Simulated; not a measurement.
Reactions of CH$_{7}$BFNOSi (`NC(F)([SiH3])BO`).

Isolated molecules relaxed with PBE0-D4/def2-TZVP; ΔE leaves out vibrations. CCSD(T)/CBS adds triple-zeta CCSD(T) − MP2 to the extrapolated MP2 energy (def2 sets, frozen cores). This one scheme is used for every species. Functionals use def2-TZVPP. Each species was taken in one conformer, which may not be the lowest.

```tsv
reaction	B2PLYP (kJ/mol)	CCSD(T)/CBS(def2) (kJ/mol)
`NC(F)([SiH3])BO` + H₂S → `NC(F)([SiH3])S` + `BO`	41	40
`NC(F)([SiH3])BO` + `FCS` → `OBC(F)S` + `NC(F)[SiH3]`	-17	-16
`NC(F)([SiH3])BO` + NH₃ → `NBO` + `NC(F)[SiH3]`	-128	-120
`NC(F)([SiH3])BO` + `OCS` → `OBSCO` + `NC(F)[SiH3]`	-94	-91
```

Largest T1 diagnostic: 0.014, for `BO`.

Wall-clock times of runs on species here: PBE0-D4/def2-TZVP vibrational analysis (9 runs), 2.9 s to 2.6 min each. They ran on 2 to 4 threads of various AMD EPYC, Arm Neoverse and Intel Xeon processors (where recorded). Some shared hosts; development build.
